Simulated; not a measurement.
## Relative energy of two structures of CH8AlBSi

Structure a: a singlet given by its coordinates. Structure b: `[AlH2][CH2]B[SiH3]`, a singlet. Both are isolated molecules in the gas phase, relaxed with B3LYP-D3(BJ)/def2-SVP; the shapes shown needn't be the lowest conformers.

a (Å):

```xyz
12

C    -1.3328    1.1408    0.8994
Al   -0.9682    2.3494    2.4813
B    -1.3396    2.0542   -0.3121
Si    0.2417    0.2549    1.3727
H    -2.3684    2.3201   -0.8903
H    -0.3168    2.5800   -0.6930
H    -2.2504    0.5715    1.1100
H    -0.1523    3.6854    2.2875
H    -1.6808    1.9240    3.8256
H     0.7167    1.0591    2.6085
H     0.0492   -1.1263    1.8848
H     1.3681    0.3554    0.4124
```

Close contacts (Å): C1–Al2 2.02, C1–B3 1.52, C1–Si4 1.87, Al2–Si4 2.66, C1–H7 1.10, Al2–H8 1.58, Al2–H9 1.58, Al2–H10 2.13, B3–H5 1.21, B3–H6 1.21, Si4–H10 1.55, Si4–H11 1.49, Si4–H12 1.48.

b (Å):

```yaml
atoms:
  - { symbol: C, position_ang: [0.7488, -2.3567, 1.3910] }
  - { symbol: Al, position_ang: [2.5378, -1.8814, 0.6435] }
  - { symbol: B, position_ang: [-0.0203, -1.0558, 1.2618] }
  - { symbol: Si, position_ang: [-0.9234, -0.4593, -0.4507] }
  - { symbol: H, position_ang: [2.6739, -1.5787, -0.9023] }
  - { symbol: H, position_ang: [3.7947, -1.9157, 1.6036] }
  - { symbol: H, position_ang: [0.4807, -3.1580, 0.6762] }
  - { symbol: H, position_ang: [0.9616, -2.7406, 2.4008] }
  - { symbol: H, position_ang: [-0.0220, -0.2767, 2.1917] }
  - { symbol: H, position_ang: [-0.8772, -1.4884, -1.5377] }
  - { symbol: H, position_ang: [-0.2796, 0.7848, -0.9863] }
  - { symbol: H, position_ang: [-2.3621, -0.1274, -0.1985] }
```

Problem. Estimate which is lower in electronic energy at CCSD(T)/def2-SVP + ΔMP2/def2-TZVPP, and by roughly how much.

Solution. The CCSD(T)/def2-SVP + ΔMP2/def2-TZVPP calculation puts structure a lower, by 39.7 kJ/mol.

The same difference at several levels:

```tsv
level	geometry	E(b) − E(a) (kJ/mol)	departure from the last row (kJ/mol)	job, with rough time for the two
B3LYP-D3(BJ)/def2-SVP	B3LYP-D3(BJ)/def2-SVP	+27.5	−12.2	optimisation, 58 s
HF/def2-SVP	B3LYP-D3(BJ)/def2-SVP	+25.5	−14.3	part of the CCSD(T) run
MP2/def2-SVP	B3LYP-D3(BJ)/def2-SVP	+34.7	−5.1	part of the CCSD(T) run
CCSD(T)/def2-SVP	B3LYP-D3(BJ)/def2-SVP	+29.0	−10.8	single point
CCSD(T)/def2-SVP + ΔMP2/def2-TZVPP	B3LYP-D3(BJ)/def2-SVP	+39.7		single point, 26 s
```

None of the levels shown reverses the order. The largest departure from CCSD(T)/def2-SVP + ΔMP2/def2-TZVPP is that of HF/def2-SVP, 14.3 kJ/mol. Levels run at GFN2-xTB geometries aren't shown. The last row adds to CCSD(T) the change of the MP2 difference between the two basis sets, here +10.8 kJ/mol.

With harmonic frequencies from B3LYP-D3(BJ)/def2-SVP (ideal gas, rigid rotor, one conformer each, 400 K, 1 atm): on the last row, ΔE + ΔZPE = +39.0 kJ/mol. A mode under 50 cm⁻¹ makes harmonic enthalpies and free energies unreliable, so none is given.

The correlated steps freeze 12 core orbitals. Programs: an electronic-structure code; the last row on 2 threads of Arm Neoverse V1 on a shared host.
